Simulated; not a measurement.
Born–Oppenheimer molecular dynamics of CH$_{6}$BOSi (10 atoms, charge 1, multiplicity 1). It starts at the highest image of a converged band, a first-order saddle point between two minima.

Theory: RKS r2SCAN-D4/6-31G.

```json
{
  "ensemble": "NVE (velocity Verlet)",
  "time step": "0.5 fs",
  "steps asked": "200",
  "starting velocities drawn for": "100 K",
  "seed": "8112"
}
```

Frames 0.5 fs apart, positions in Å.

Velocities at 75.0 fs (Å/ps):

```
C 1.05 0.65 -4.24
O -2.12 0.28 6.75
B 6.34 2.15 2.86
Si -1.13 0.08 -1.97
H -6.35 -7.31 0.85
H -3.90 -6.68 -14.45
H -13.59 -13.52 -0.21
H -1.70 8.14 -0.53
H -3.47 -16.34 -4.09
H 13.54 -1.73 -14.05
```

```xyz
10
Properties=species:S:1:pos:R:3 time_fs=75.0 energy_less_start_eV=-0.065 T=163
C -0.796 1.603 -0.966
O -0.601 0.351 -1.052
B 0.593 -0.489 -0.503
Si 0.163 -1.371 1.209
H -1.717 1.988 -1.376
H -0.091 2.265 -0.435
H 0.982 -1.190 -1.407
H 0.928 -2.568 1.652
H -0.879 -1.022 2.242
H 1.502 0.263 -0.231
10
Properties=species:S:1:pos:R:3 time_fs=75.5 energy_less_start_eV=-0.070 T=168
C -0.795 1.603 -0.968
O -0.602 0.352 -1.049
B 0.596 -0.488 -0.502
Si 0.162 -1.371 1.208
H -1.720 1.984 -1.376
H -0.093 2.261 -0.443
H 0.975 -1.196 -1.406
H 0.928 -2.564 1.652
H -0.880 -1.030 2.240
H 1.510 0.262 -0.238
10
Properties=species:S:1:pos:R:3 time_fs=76.0 energy_less_start_eV=-0.075 T=173
C -0.795 1.603 -0.970
O -0.603 0.352 -1.046
B 0.599 -0.487 -0.501
Si 0.161 -1.371 1.207
H -1.724 1.981 -1.376
H -0.095 2.257 -0.451
H 0.967 -1.204 -1.405
H 0.928 -2.560 1.652
H -0.882 -1.038 2.238
H 1.517 0.262 -0.244
10
Properties=species:S:1:pos:R:3 time_fs=76.5 energy_less_start_eV=-0.079 T=176
C -0.794 1.603 -0.972
O -0.604 0.352 -1.042
B 0.602 -0.486 -0.500
Si 0.161 -1.371 1.206
H -1.728 1.978 -1.377
H -0.096 2.254 -0.459
H 0.959 -1.211 -1.403
H 0.929 -2.556 1.653
H -0.883 -1.045 2.235
H 1.525 0.262 -0.249
10
Properties=species:S:1:pos:R:3 time_fs=77.0 energy_less_start_eV=-0.082 T=180
C -0.794 1.603 -0.974
O -0.605 0.353 -1.039
B 0.606 -0.485 -0.499
Si 0.160 -1.371 1.205
H -1.732 1.976 -1.379
H -0.096 2.251 -0.467
H 0.950 -1.219 -1.400
H 0.930 -2.553 1.654
H -0.885 -1.052 2.232
H 1.533 0.262 -0.254
10
Properties=species:S:1:pos:R:3 time_fs=77.5 energy_less_start_eV=-0.085 T=183
C -0.793 1.603 -0.976
O -0.607 0.353 -1.035
B 0.609 -0.483 -0.498
Si 0.159 -1.371 1.204
H -1.736 1.974 -1.381
H -0.096 2.248 -0.475
H 0.940 -1.227 -1.396
H 0.932 -2.550 1.655
H -0.887 -1.059 2.229
H 1.542 0.262 -0.259
10
Properties=species:S:1:pos:R:3 time_fs=78.0 energy_less_start_eV=-0.090 T=187
C -0.793 1.603 -0.978
O -0.608 0.354 -1.032
B 0.613 -0.482 -0.497
Si 0.159 -1.371 1.203
H -1.740 1.971 -1.384
H -0.094 2.247 -0.483
H 0.930 -1.235 -1.392
H 0.936 -2.546 1.657
H -0.889 -1.066 2.226
H 1.550 0.262 -0.263
10
Properties=species:S:1:pos:R:3 time_fs=78.5 energy_less_start_eV=-0.096 T=193
C -0.793 1.602 -0.980
O -0.609 0.354 -1.028
B 0.616 -0.481 -0.496
Si 0.158 -1.371 1.202
H -1.743 1.969 -1.386
H -0.090 2.247 -0.490
H 0.919 -1.243 -1.386
H 0.939 -2.544 1.658
H -0.891 -1.072 2.223
H 1.559 0.262 -0.266
10
Properties=species:S:1:pos:R:3 time_fs=79.0 energy_less_start_eV=-0.103 T=200
C -0.793 1.601 -0.982
O -0.610 0.355 -1.025
B 0.620 -0.479 -0.496
Si 0.157 -1.371 1.201
H -1.745 1.967 -1.389
H -0.086 2.248 -0.497
H 0.908 -1.251 -1.380
H 0.944 -2.542 1.661
H -0.894 -1.077 2.220
H 1.567 0.262 -0.269
10
Properties=species:S:1:pos:R:3 time_fs=79.5 energy_less_start_eV=-0.111 T=207
C -0.794 1.600 -0.984
O -0.612 0.356 -1.021
B 0.623 -0.477 -0.495
Si 0.157 -1.371 1.200
H -1.746 1.966 -1.392
H -0.079 2.251 -0.503
H 0.897 -1.259 -1.373
H 0.949 -2.539 1.663
H -0.896 -1.083 2.217
H 1.575 0.262 -0.272
10
Properties=species:S:1:pos:R:3 time_fs=80.0 energy_less_start_eV=-0.118 T=214
C -0.794 1.600 -0.986
O -0.613 0.356 -1.018
B 0.627 -0.476 -0.495
Si 0.156 -1.372 1.199
H -1.746 1.964 -1.394
H -0.072 2.254 -0.510
H 0.885 -1.267 -1.365
H 0.955 -2.538 1.666
H -0.900 -1.088 2.214
H 1.583 0.261 -0.275
10
Properties=species:S:1:pos:R:3 time_fs=80.5 energy_less_start_eV=-0.124 T=220
C -0.795 1.599 -0.988
O -0.614 0.357 -1.014
B 0.631 -0.474 -0.495
Si 0.155 -1.372 1.198
H -1.745 1.962 -1.397
H -0.065 2.258 -0.516
H 0.874 -1.276 -1.357
H 0.961 -2.536 1.669
H -0.904 -1.092 2.211
H 1.590 0.260 -0.278
```

Of the whole run (100 fs, mean temperature of the second half 175 K): The conserved energy stayed within 0.042 meV per atom of its start (net change 0.026 meV per atom), so the integration is sound. The system heated up, since it started high on the potential surface and ran downhill. A run of 0.1 ps of so small a system gives no equilibrium averages. The orbitals stay closed-shell, which can raise the energy where a bond breaks towards radicals; this wasn't checked here. Limits of this set-up: no polarisation functions, the dipole of an ion depends on the origin.

Run time: 11 min on 1 thread of Arm Neoverse V2 (shared host), peak memory 0.12 GiB.
